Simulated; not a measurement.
All-electron atom: Mc in [Rn] 5f14 6d9.5 7s2 7p3 7d0.5 (fractional occupations, a model configuration).

All-electron calculation, scalar-relativistic Kohn-Sham, PBE, spin-polarised, spherical densities, finite nucleus; open shells are filled with parallel spins first (spin-orbit coupling, left out, can overturn this in heavy ions); Fermi nuclear charge, rms radius 6.1 fm (estimated from 0.836 A^(1/3) + 0.57 fm). Program: a radial shooting solver on a logarithmic mesh with Libxc functionals.

Energy parts (eV):
total: -1372165.63
kinetic: 1862092.09
electron-nucleus: -3697319.05
Hartree: 482610.89
exchange-correlation: -19549.56

Orbitals (lengths in bohr, moments of r in powers of bohr):
orbital  occ.  eigenvalue (eV)   <1/r>
1s up       1        -206857.8   201.2
1s down     1        -206857.8   201.2
2s up       1        -42698.90   47.48
2s down     1        -42698.87   47.48
2p up       3        -31423.68   32.56
2p down     3        -31423.63   32.56
3s up       1        -11528.18   16.76
3s down     1        -11528.15   16.76
3p up       3        -8532.349   12.76
3p down     3        -8532.323   12.76
3d up       5        -6816.200   11.41
3d down     5        -6816.168   11.41
4s up       1        -3345.892   7.304
4s down     1        -3345.849   7.304
4p up       3        -2377.930   5.822
4p down     3        -2377.890   5.822
4d up       5        -1725.889   5.189
4d down     5        -1725.845   5.189
4f up       7        -1134.533   4.818
4f down     7        -1134.490   4.818
5s up       1        -898.5573   3.470
5s down     1        -898.4675   3.470
5p up       3        -574.2344   2.797
5p down     3        -574.1551   2.797
5d up       5        -334.2079   2.393
5d down     5        -334.1205   2.394
5f up       7        -116.3568   1.973
5f down     7        -116.2260   1.974
6s up       1        -180.8466   1.606
6s down     1        -180.5902   1.606
6p up       3         -90.1797   1.231
6p down     3         -89.8108   1.232
6d up       5         -25.7571  0.8865
6d down   4.5         -25.0481  0.8949
7s up       1         -22.1175  0.6328
7s down     1         -20.6948  0.6433
7p up       3          -7.0924  0.4126
7p down     0          -5.1710  0.4133
7d up     0.5          -0.4466  0.1188

The highest occupied level is 7d up at -0.447 eV. The configuration is held as typed, so some empty levels lie below it. Spin moment in Bohr magnetons: 4. The density falls to 0.001 e/bohr^3 at r = 4.77 bohr. The electron density at the nucleus is 5.385e+07 e/bohr^3 (large components only). Summed over all electrons, <r^2> = 160.1 bohr^2, which gives a Langevin (diamagnetic) susceptibility term of -127 x 10^-6 cm^3/mol.

The calculation behind this took 0.59 s of wall time on one thread (processor not recorded).
